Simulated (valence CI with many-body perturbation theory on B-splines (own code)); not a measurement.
# Level structure of Sg73+

Calculated by configuration interaction combined with many-body perturbation theory (CI+MBPT): five valence electrons over a frozen Dirac-Fock core [Ar] 3d10, radial functions for each j: 9 s, 9 p, 8 d, 6 f, 3 g, 1 h, with the one-electron correlation potential Σ1, the two-electron term Σ2, the three-electron term Σ3, Breit, model QED; selected CI, second order for the rest (own B-spline code, finite nucleus).

The last digits are not significant, and no measured levels were compared; by estimate large intervals hold to a few tenths of a per cent, small ones and those within an open d or f shell to about a per cent. Among the levels kept, up to 560 cm⁻¹ of a level comes from second order outside the variational space, and about a tenth of that is noise between levels of different J, which matters for small intervals.

Levels 46 to 61 of 61, with energies above the lowest level, (4s^2 4p1/2^2 4p3/2) J=3/2. "Leading %" is the weight of the configuration and term that name the level; weights of strongly mixed levels are sums over their largest components and can fall short. In the jj column 3d3/2^4 stands for four electrons in 3d with j = 3/2.

```
No.  Configuration  Term    J  E (Ry)  Leading %                     Leading jj      g
 46     4s2 4p 4d2   2D°  5/2  100.23         21  4s^2 4p1/2 4d3/2 4d5/2 (88 %)  1.031
 47     4s2 4p 4d2   2H°  9/2  100.29         44  4s^2 4p1/2 4d3/2 4d5/2 (76 %)  0.992
 48     4s2 4p 4d2   4D°  3/2  100.58         28  4s^2 4p1/2 4d3/2 4d5/2 (69 %)  1.161
 49        4s2 4p3   2P°  3/2  100.76         36            4s^2 4p3/2^3 (71 %)  1.264
 50     4s2 4p 4d2   4P°  1/2  100.81         49  4s^2 4p1/2 4d3/2 4d5/2 (99 %)  1.775
 51     4s2 4p2 4f   4G°  5/2  101.96         39  4s^2 4p1/2 4p3/2 4f5/2 (84 %)  0.931
 52     4s2 4p2 4f   2G°  7/2  101.96         40  4s^2 4p1/2 4p3/2 4f5/2 (82 %)  0.948
 53     4s2 4p2 4f   2G°  7/2  102.06         24  4s^2 4p1/2 4p3/2 4f5/2 (54 %)  1.066
 54     4s2 4p2 4f   4F°  3/2  102.17         71  4s^2 4p1/2 4p3/2 4f5/2 (96 %)  0.556
 55     4s2 4p2 4f   2F°  5/2  102.26         33  4s^2 4p1/2 4p3/2 4f5/2 (56 %)  1.012
 56     4s2 4p2 4f   2D°  3/2  103.11         19  4s^2 4p1/2 4d3/2 4d5/2 (59 %)  1.164
 57     4s2 4p2 4f   2H°  9/2  103.18         40  4s^2 4p1/2 4p3/2 4f5/2 (73 %)  1.016
 58     4s2 4p2 4f   2F°  5/2  103.34         24  4s^2 4p1/2 4p3/2 4f5/2 (47 %)  1.079
 59     4s2 4p2 4f   2P°  1/2  103.48         64  4s^2 4p1/2 4p3/2 4f5/2 (99 %)  0.428
 60     4s2 4p2 4f   2D°  3/2  103.54         30  4s^2 4p1/2 4p3/2 4f5/2 (59 %)  1.124
 61     4s2 4p2 4f   4D°  7/2  104.00         19  4s^2 4p1/2 4p3/2 4f5/2 (40 %)  1.136
```

Where two levels of one J and parity lie close, their mixing, g and order are uncertain.

Run time: the run behind this took 3.1 min of wall time on one thread of Intel Xeon 6975P-C (Granite Rapids). The host was shared, so the time is rough.
